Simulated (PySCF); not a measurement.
Start geometry of `C#CB(C)OC` from a GFN2-xTB structure with every atom displaced at random (by about 0.01 Å) (Å):
```
atom  x, y, z in Å
C1     0.4787    2.4314    0.3325
C2     0.0422    1.3333    0.1622
B3    -0.4839   -0.0946   -0.0542
C4    -1.9947   -0.3425   -0.1831
O5     0.3438   -1.1572   -0.1325
C6     1.7418   -1.1069   -0.0227
H7     0.8112    3.4390    0.4738
H8    -2.2420   -1.3892   -0.3405
H9    -2.4466    0.2263   -0.9908
H10   -2.5552   -0.0151    0.7242
H11    2.1037   -0.0970    0.1489
H12    2.1822   -1.5108   -0.9350
H13    2.0247   -1.7336    0.8068
```

What comes out of this run: PBE0-D3(BJ)/def2-SVP geometry optimisation, gas phase (PySCF)?

```
atom  x, y, z in Å
C1     0.3356    2.4401    0.2733
C2    -0.0899    1.3119    0.1022
B3    -0.6795   -0.1041   -0.1149
C4    -2.2297   -0.3154   -0.2285
O5     0.1317   -1.1808   -0.2042
C6     1.5324   -1.1475   -0.1062
H7     0.7096    3.4371    0.4240
H8    -2.4941   -1.3675   -0.4054
H9    -2.6484    0.3040   -1.0387
H10   -2.7250    0.0261    0.6963
H11    1.9116   -0.1246    0.0469
H12    1.9687   -1.5600   -1.0289
H13    1.8500   -1.7798    0.7370
```

The energy falls by 2.1 kcal/mol over 5 energy and gradient evaluations, the largest force component goes from 0.0465 to 2.2e-04 Eh/bohr, and the atoms move by 0.028 Å rms after alignment. The bond that changes most is B3–C4 (three-coordinate boron to sp3 carbon bound to boron), which lengthens by 0.032 Å. Bonds longer at the end by more than 0.005 Å: 8 of 12; shorter: 1. Among the angles that change most is C2–C1–H7, from 176.6° to 179.9°. Rotational constants go from 4048, 3249, 1843 to 3960, 3215, 1815 MHz. The orientation of the end geometry is arbitrary; only internal coordinates are fixed.

The run used 119 basis functions and 35 SCF cycles in all. On one thread, Arm Neoverse V1 (aarch64), shared host, this took 26 s wall and 0.51 GiB of memory at its peak.

No PBE0-D3(BJ)/def2-SVP frequencies stand behind this structure, so it isn't proved a minimum. The numbers are those of one conformer.
